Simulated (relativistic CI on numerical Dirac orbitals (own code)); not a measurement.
**Energy levels of Pa47+**

These numbers are calculated, not measured: Dirac-Coulomb-Breit CI, orbitals from a KLI potential per configuration, model QED (radiative potential, 1s self-energy scaled to tabulated hydrogen-like ionisation energies), unscaled Slater integrals (own radial code, finite nucleus).

Configuration list (outside the closed core [Ar] 3d10): 4s2 4p6 4d8, 4s2 4p6 4d7 4f, 4s2 4p5 4d9, 4s2 4p5 4d8 4f, 4s 4p6 4d9, 4s 4p6 4d8 4f, 4s2 4p6 4d7 5s, 4s2 4p6 4d6 4f 5s, 4s2 4p6 4d7 5p, 4s2 4p5 4d8 5s, 4s2 4p6 4d7 5f, 4p6 4d9 4f, 4s2 4p6 4d6 5s 5p, 4s 4p6 4d7 4f 5s, 4s2 4p5 4d8 5d, 4s2 4p6 4d7 6p, 4s 4p6 4d8 5p, 4s2 4p6 4d7 6f, 4s2 4p5 4d8 5g, 4p6 4d9 5p, 4s2 4p5 4d8 6s, 4p6 4d8 4f 5s, 4s2 4p6 4d7 7p, 4p6 4d10, 4p5 4d10 4f, 4p6 4d9 5s, 4p5 4d10 5s, 4p5 4d9 4f 5s. Double excitations out of closed p, d and f shells are left out; levels of such configurations are missing from the list, as are those of other unlisted configurations, and high levels can miss mixing partners. These lack a partner that the ground configuration has and come out too high: 4s2 4p5 4d8 5d, 4s2 4p5 4d8 5g, 4s2 4p5 4d8 6s.

The lowest level is 4s2 4p6 4d8 3F_4, with 85 % of that term; Hund's rules for 4s2 4p6 4d8 give 3F with J = 4, in agreement.

```csv
No.,Configuration,Term,J,E (cm⁻¹),%,Lifetime (s)
1,4s2 4p6 4d8,3F,4,0,85,
2,4s2 4p6 4d8,1D,2,40209,48,3.02e+01
3,4s2 4p6 4d8,1S,0,136084,51,9.00e-02
4,4s2 4p6 4d8,3F,3,409424,100,6.19e-07
5,4s2 4p6 4d8,3P,2,452161,51,1.08e-06
6,4s2 4p6 4d8,3P,1,471999,100,9.11e-07
7,4s2 4p6 4d8,1G,4,474483,85,2.20e-06
8,4s2 4p6 4d8,3F,2,852070,61,3.98e-07
9,4s2 4p6 4d8,3P,0,964917,51,3.07e-07
10,4d7(2G) 4f,3G°,4,2207144,28,6.29e-10
11,4d7(4F) 4f,5G°,5,2220353,30,1.74e-08
12,4d7(2G) 4f,3D°,3,2224482,19,5.01e-10
13,4d7(2G) 4f,3P°,2,2235063,23,2.23e-09
14,4d7(2D) 4f,3F°,2,2243903,41,1.11e-09
15,4s2 4p6 4d7 4f,3H°,6,2247190,24,1.54e-04
16,4d7(4F) 4f,3I°,7,2254858,32,5.29e-02
17,4d7(2P) 4f,3D°,1,2261442,59,5.86e-10
18,4d7(2P) 4f,3G°,4,2275014,30,1.36e-09
19,4d7(2P) 4f,3F°,3,2288702,32,1.19e-09
20,4d7(2D) 4f,3P°,0,2313074,59,4.40e-09
21,4s2 4p5 4d9,1D°,2,2320562,27,2.84e-11
22,4s2 4p5 4d9,3F°,4,2324760,76,5.13e-11
23,4d7(2G) 4f,3D°,3,2334055,22,4.59e-11
24,4d7(4F) 4f,3H°,6,2340677,44,6.57e-06
25,4d7(2D) 4f,3F°,3,2340800,30,1.25e-10
26,4d7(2D) 4f,3H°,5,2344020,22,4.50e-09
27,4d7(4F) 4f,5I°,8,2350542,55,8.70e-05
28,4d7(2D) 4f,3P°,1,2352372,35,4.75e-10
29,4d7(2D) 4f,3G°,4,2362914,29,6.07e-10
30,4d7(2D) 4f,3D°,2,2367399,28,6.73e-11
```

Energies count from the lowest computed level; ° marks odd parity; lifetimes are radiative, by E1, M1, E2, M2, E3 decay to levels of this space only. Percentages are summed over parent terms; the parents shown are those of the largest component, closed shells are left out there.

The mean weight of the leading LS term, summed over parents, in these 30 levels is 46 %, and that of the leading jj configuration (from the same eigenvectors) 92 %, so jj coupling describes them better and the LS labels are nominal.

At this charge energies of transitions that change n are usually good to better than 1 %, and those within a shell (Δn = 0) to a few per cent.

LS names give the leading component of a level, which can be under half, so a name can repeat, a term be missing and a line seem to break the LS rules.

Run time: the run behind this took 5.4 s of wall time on one thread of Arm Neoverse V2. The host was shared with other jobs.
